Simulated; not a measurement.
Es41+, 58 electrons, occupied as [Kr] 4d10 4f12. Method: non-relativistic Kohn-Sham, LB94 model potential, spin-polarised, spherical densities, point nucleus; open shells are filled with parallel spins first (spin-orbit coupling, left out, can overturn this in heavy ions); relativity is left out, which matters for an element this heavy; computed with a radial shooting solver on a logarithmic mesh with Libxc functionals.

X-ray form factor f0, the Fourier transform of the density (f0(0) = 58):

sin(theta)/lambda (1/angstrom)  f0 (electrons)
0.05                                    57.933
0.1                                     57.733
0.15                                    57.402
0.2                                     56.943
0.25                                    56.360
0.3                                     55.659
0.4                                     53.931
0.5                                     51.820
0.6                                     49.400
0.8                                     43.956
1                                       38.232
1.25                                    31.493
1.5                                     25.831
2                                       18.345

Timing: the calculation behind this needed 0.21 s of wall time on one thread (processor not recorded).
